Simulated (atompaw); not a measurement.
## Building the PAW (atompaw) potential for plutonium (PBE, scalar-relativistic).

atompaw 4.2.0.5 input, output lines left out:

```
Pu 94
GGA-PBE scalarrelativistic loggrid 2001 logderivrange -2 5 176
7 7 6 5 0 0
7 1 0
6 2 0
5 3 6
0 0 0
c
c
c
c
c
c
v
c
c
c
c
c
v
c
c
c
v
c
v
3
3.00 2.15 2.55 1.50
y
3.3
n
y
1.35
n
y
0.7
n
y
1.45
n
custom rrkj vanderbiltortho besselshape
bessel
3.00
3.00
3.00
3.00
3.00
3.00
2.10
2.10
```

All-electron outer shells of the reference configuration (PBE, scalar-relativistic, ld1.x):

```csv
shell,level (eV),outermost node (bohr),outermost maximum (bohr)
6s,-49.01,0.75,1.29
6p,-22.38,0.85,1.56
7s,-3.85,1.69,3.47
5f,-1.97,0.42,0.99
6d,-1.32,1.03,2.48
7p,-0.96,2.19,5.18
```

Results:

```
Cutoffs needed                                           : 30 Ry and 50 Ry (the cutoffs (Ry, on a coarse ladder) from which the occupation-weighted sum of valence levels, in a spherical-Bessel basis at the reference potential, stays within 10 and 1 mRy of its value at 400 Ry)
Ghost test                                               : ghost state, extra bound levels that the all-electron valence spectrum of the same l lacks: p at -27.8 eV; a true bound ghost makes a file unfit for plane-wave use (spherical-Bessel basis up to 400 Ry, 20 bohr box)
Lowest eigenvalue of the overlap operator                : 0.03 (p channel)
Overlap eigenvalues printed by atompaw (projector basis) : 0.0597, 0.159, 0.198, 0.329, 7.46, 17.2, 25.1, 298
Share of each valence orbital outside the PAW sphere     : 7s 78 %, 7p 96 %, 6d 57 %, 5f 5 %
```

Generation and tests took about 28 s on one core of a shared server CPU.
